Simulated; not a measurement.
Correlation energies of CH8F2N2Si2 (`N[Si@H](F)C[Si@@H](N)F`) by basis set

```xyz
15

N     1.097   -1.384   -1.114
Si   -0.289   -1.531   -0.145
F    -1.659   -1.200   -0.935
C    -0.259   -0.329    1.266
Si    0.109    1.428    0.787
N    -0.276    1.651   -0.861
F    -0.714    2.393    1.773
H     1.338   -0.487   -1.506
H     1.412   -2.147   -1.689
H    -0.390   -2.950    0.268
H     0.490   -0.652    1.996
H    -1.231   -0.355    1.771
H     1.528    1.813    0.965
H    -1.114    1.241   -1.245
H    -0.043    2.511   -1.330
```

Charge 0, multiplicity 1. All single points use the PBE0-D4/def2-TZVP geometry. It is one conformer, not always the lowest. Frozen core, restricted reference. CBS rows extrapolate triple and quadruple zeta; past MP2 they add the triple-zeta difference.

| basis | HF (Eh) | MP2 corr. |
| --- | --- | --- |
| def2-TZVPP | -928.59143 | -1.34272 |
| def2-QZVPP | -928.62715 | -1.45335 |

Question: Estimate the CCSD correlation energy and the (T) correction in each basis where they were run (hartree).

Answer: 
```
     basis  CCSD corr.       (T)
def2-TZVPP    -1.38703  -0.04791
 CBS(def2)    -1.57962     as TZ
```

Wall times of runs on this molecule (15 atoms): MP2/def2-QZVPP single point, 36 s; PBE0-D4/def2-TZVPP single point, 37 s; PBE0-D4/def2-TZVP relaxation, 2.7 min. They ran on one NVIDIA H100 GPU, with 2 threads of AMD EPYC 7R13. The hosts and some GPUs were shared with other jobs. The program was a development build.
